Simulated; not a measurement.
Problem. Species: Cm LXVII. Configuration: [Ar] 3d10 4s2. Method: scalar-relativistic Kohn-Sham, SCAN, spin-polarised, spherical densities, finite nucleus; meta-GGA in the generalised Kohn-Sham scheme; Fermi nuclear charge, rms radius 5.8153 fm; computed with a radial shooting solver on a logarithmic mesh with Libxc functionals. Some entries of the table are withheld. Estimate them.

orbital  occ.  eigenvalue (hartree)  <1/r> (bohr^-1)  <r^2> (bohr^2)
1s          2             -4892.587            132.6       0.0002316
2s          2             -1056.493            31.39        0.003423
2p          6             -892.6972            25.58        0.003128
3s          2                   (1)            11.75         0.02120
3p          6             -332.3771              (2)         0.02278
3d         10             -296.7977              (3)         0.01875
4s          2             -187.5048            5.779         0.08074

Solution. 
(1) 3s eigenvalue (hartree): -378.2442
(2) 3p <1/r> (bohr^-1): 10.14
(3) 3d <1/r> (bohr^-1): 9.354

The run behind this took 0.27 s on one thread (processor not recorded).
